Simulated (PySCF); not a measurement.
[Ra(Cp)2I]− at several levels of theory

Computed with PySCF 2.14.0 (density fitting, no spin-orbit coupling) at the geometry relaxed with PBE:

```xyz
22
[Ra(Cp)2I]− (singlet)
Ra    0.0000    0.0000    0.4093
C     3.1196   -0.3103    0.7505
C     2.8746    1.0173    1.2050
C     2.1976    0.9374    2.4594
C     2.0252   -0.4401    2.7796
C     2.5913   -1.2115    1.7217
H     3.6388   -0.5888   -0.1778
H     3.1915    1.9400    0.6959
H     1.9014    1.7874    3.0925
H     1.5605   -0.8364    3.6944
H     2.6586   -2.3098    1.6880
C    -3.1196    0.3103    0.7505
C    -2.8746   -1.0173    1.2050
C    -2.1976   -0.9374    2.4594
C    -2.0252    0.4401    2.7796
C    -2.5913    1.2115    1.7217
H    -3.6388    0.5888   -0.1778
H    -3.1915   -1.9400    0.6959
H    -1.9014   -1.7874    3.0925
H    -1.5605    0.8364    3.6944
H    -2.6586    2.3098    1.6880
I     0.0000    0.0000   -3.0521
```

```csv
level,basis,state,HOMO (eV),gap (eV),charge on Ra1 (e),dipole about the centre of mass (D),largest force component (eV/Å)
PBE,"Ra CRENBL with ECP78, C def2-SVP, H def2-SVP, I def2-SVP with ECP28",singlet,-1.56,3.23,0.81,1.47,0.05
BP86,the same,singlet,-1.64,3.42,0.84,1.51,0.08
M06-L,the same,singlet,-1.68,3.98,1.07,1.33,0.32
BLYP,the same,singlet,-1.32,3.11,0.74,1.41,0.25
PBE,"Ra CRENBL with ECP78, C def2-TZVP, H def2-TZVP, I def2-TZVP with ECP28",singlet,-1.69,3.28,1.31,1.57,0.34
```

Charges are Mulliken's, which hang on the basis. The relaxation used the grid (50, 194), these runs (75, 302) or, all-electron (x2c bases, spin-free X2C Hamiltonian), (99, 590).

(1) What does TPSS with Ra CRENBL with ECP78, C def2-SVP, H def2-SVP, I def2-SVP with ECP28 give here?

No frequency check is given that shows the relaxed geometry to be a minimum.

Results:

(1) state singlet, HOMO (eV) -1.57, gap (eV) 3.46, charge on Ra1 (e) 0.91, dipole about the centre of mass (D) 1.65, largest force component (eV/Å) 0.16. Time: 38 s on 4 threads of Intel(R) Xeon(R) 6975P-C (Granite Rapids), with other jobs on the host, from an already converged density.
